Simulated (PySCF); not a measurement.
Finite-field polarisability of O²⁺ (oxygen, charge +2)

[He] 2s2 2p2, high-spin 3P determinant. All numbers are calculated (PySCF 2.14, the spin-free X2C one-electron Hamiltonian (Gaussian nucleus), in x2c-TZVPPall with one added diffuse shell each of s, p, d type (6s4p3d1f, 40 functions)). Frozen: 1s2. Energy changes in a uniform field (μhartree):

| axis | F (au) | HF | MP2 | CCSD | CCSD(T) |
| --- | --- | --- | --- | --- | --- |
| x | 0.01 | -95.301 | -87.600 | -87.021 | -87.019 |
| x | 0.02 | -381.181 | -350.435 | -348.095 | -348.084 |
| y | 0.011 | -104.707 | -99.847 | -98.159 | -98.112 |
| y | 0.022 | -418.807 | -399.392 | -392.631 | -392.440 |

By symmetry the remaining axis equals y.

(1) Derive α along x at CCSD(T) from the two fields.

(2) And the mean polarisability at each level?

Answers

(1) With ΔE = −αF²/2 − γF⁴/24, α = −(16 ΔE(F) − ΔE(2F))/(6F²) = 1.740 bohr³.

(2) The components xx, yy, zz at CCSD(T) are 1.740, 1.622, 1.622, the third axis being equal by symmetry to one of the two computed. Means: HF 1.789, MP2 1.684, CCSD 1.662, CCSD(T) 1.661 bohr³.
